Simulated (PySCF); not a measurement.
C2H7ClSi3, SMILES Cl[Si@@H]1C=C[SiH2][SiH2]1. Heavy atoms are numbered as in [Cl:1][Si@@H:2]1[CH:3]=[CH:4][SiH2:5][SiH2:6]1. Hydrogens are named by the atom that carries them.

Geometry: PBE0-D3(BJ)/def2-SVP. The structure was generated by enumeration; whether it is a known compound was not checked.

Method: CAM-B3LYP/def2-TZVP (PySCF).

ESP charges are fitted to the potential on shells at 1.4 to 2.0 van der Waals radii. Atomic charges (e), one atom of each kind:

| atom | IAO | Mulliken | Löwdin | ESP fit | meta-Löwdin |
|---|---|---|---|---|---|
| Cl1 | -0.34 | -0.25 | 0.19 | -0.18 | -0.32 |
| Si2 (SiH) | 0.71 | 0.38 | -0.07 | 0.27 | 0.61 |
| C3 (CH) | -0.41 | -0.25 | ? | -0.24 | -0.33 |
| C4 (CH) | -0.38 | -0.23 | ? | -0.19 | -0.31 |
| Si5 (SiH2) | 0.51 | 0.21 | ? | 0.29 | 0.40 |
| Si6 (SiH2) | 0.16 | 0.01 | 0.10 | 0.03 | 0.11 |
| H on Si2 | -0.12 | -0.03 | -0.03 | -0.05 | -0.09 |
| H on C3 | 0.15 | 0.13 | ? | 0.15 | 0.12 |
| H on C4 | 0.15 | 0.13 | 0.14 | 0.13 | 0.12 |
| H on Si5 | -0.12 | -0.03 | -0.03 | -0.08 | -0.09 |
| H on Si6 | -0.09 | -0.01 | ? | -0.02 | -0.06 |

Q: Some entries are withheld; supply them. (An estimate is asked for; the answer gives what the named calculation found.)

A: 
- C3 (CH), Löwdin: -0.29
- C4 (CH), Löwdin: -0.28
- Si5 (SiH2), Löwdin: 0.21
- H on C3, Löwdin: 0.14
- H on Si6, Löwdin: -0.02

Computed Mayer and Wiberg (Löwdin basis) orders of the bonds:
```csv
bond,Mayer,Wiberg
Cl1–Si2,1.13,1.76
Si2–C3,0.95,1.11
C3–C4,1.86,2.09
C4–Si5,0.94,1.11
Si2–Si6,0.93,1.05
Si5–Si6,0.95,1.08
```
